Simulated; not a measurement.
Ce4+, configuration [Xe].

All-electron calculation, Dirac Kohn-Sham, PBEsol, spin-unpolarised, spherical densities, finite nucleus; Fermi nuclear charge, rms radius 4.8771 fm. Program: a radial shooting solver on a logarithmic mesh with Libxc functionals.

Energy parts (eV):
part                      energy
total                 -241056.97
kinetic                258591.44
electron-nucleus      -584877.56
Hartree                 90813.30
exchange-correlation    -5584.15

Orbitals (lengths in bohr, moments of r in powers of bohr; <r^-3> diverges for s and p1/2):
| orbital | occ. | eigenvalue (eV) | <r> | <r^-3> | small-component weight |
|---|---|---|---|---|---|
| 1s1/2 | 2 | -40256.72 | 0.02458 | - | 4.61e-02 |
| 2s1/2 | 2 | -6481.183 | 0.1048 | - | 1.00e-02 |
| 2p1/2 | 2 | -6122.553 | 0.08797 | - | 1.00e-02 |
| 2p3/2 | 4 | -5676.345 | 0.09418 | 7082 | 9.44e-03 |
| 3s1/2 | 2 | -1431.672 | 0.2785 | - | 3.06e-03 |
| 3p1/2 | 2 | -1279.696 | 0.2682 | - | 3.00e-03 |
| 3p3/2 | 4 | -1192.042 | 0.2804 | 1429 | 2.84e-03 |
| 3d3/2 | 4 | -925.9407 | 0.2515 | 234.2 | 2.72e-03 |
| 3d5/2 | 6 | -907.1185 | 0.2553 | 213.0 | 2.67e-03 |
| 4s1/2 | 2 | -324.8404 | 0.6355 | - | 9.54e-04 |
| 4p1/2 | 2 | -268.2580 | 0.6535 | - | 8.89e-04 |
| 4p3/2 | 4 | -249.1786 | 0.6803 | 312.1 | 8.35e-04 |
| 4d3/2 | 4 | -156.0613 | 0.7317 | 42.85 | 6.94e-04 |
| 4d5/2 | 6 | -152.6837 | 0.7411 | 38.63 | 6.80e-04 |
| 5s1/2 | 2 | -78.8477 | 1.459 | - | 2.33e-04 |
| 5p1/2 | 2 | -62.3248 | 1.598 | - | 1.95e-04 |
| 5p3/2 | 4 | -59.0666 | 1.661 | 53.33 | 1.82e-04 |

The highest occupied level is 5p3/2 at -59.067 eV. Summed over all electrons, <r^2> = 34.71 bohr^2, which gives a Langevin (diamagnetic) susceptibility term of -27.5 x 10^-6 cm^3/mol.

The calculation behind this took 0.16 s of wall time on one thread (processor not recorded).
